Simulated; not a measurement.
The numbers below are computed, except where a source is named.
All-electron atom: Ts I in [Rn] 5f14 6d10 7s2 7p4 7d1 (a chosen configuration; the ground configuration is not known). Code: a radial shooting solver on a logarithmic mesh with Libxc functionals. Model: scalar-relativistic Kohn-Sham, r2SCAN, spin-polarised, spherical densities, finite nucleus; open shells are filled with parallel spins first (spin-orbit coupling, left out, can overturn this in heavy ions); meta-GGA in the generalised Kohn-Sham scheme; Fermi nuclear charge, rms radius 6.13 fm (estimated from 0.836 A^(1/3) + 0.57 fm).

Local quantities along the radius. ELF = 1/(1 + alpha^2) is the electron localisation function; alpha = (tau - tau_W)/tau_unif compares the Pauli kinetic energy density with that of the uniform gas (summed over spins). tau is taken from the large components.

```
   r/bohr * ELF (the largest magnitude, 1, reaches the edge; | marks zero)
0.0005125 |                                                      *
0.0007287 |                                                      *
 0.001036 |                                                      *
 0.001473 |                                                      *
 0.002095 |                                                      *
 0.002979 |                                                      *
 0.004236 |                                                     *
 0.006023 |                                               *
 0.008564 |                              *
  0.01218 |                 *
  0.01731 |                           *
  0.02462 |                                        *
  0.03501 |                                    *
  0.04978 |                  *
  0.07078 |                               *
   0.1006 |                                  *
   0.1431 |                  *
   0.2035 |                                     *
   0.2893 |                       *
   0.4114 |                           *
    0.585 |                               *
   0.8318 |                       *
    1.183 |                              *
    1.682 |                         *
    2.391 |                           *
      3.4 |                        *
    4.835 |  *
    6.874 | *
    9.775 |  *
     13.9 |*
    19.76 *
```

On this mesh the ELF has minima near r = 0.012, 0.050, 0.14, 0.34, 0.83, 1.7 bohr, which separate the shells, and maxima near 0.029 (0.75), 0.084 (0.69), 0.20 (0.68), 0.49 (0.65), 1.2 (0.57), 2.9 (0.54).

Time and hardware: the run behind this needed 0.34 s of wall time on one thread of Arm Neoverse V2. The host was shared, so the time is rough.
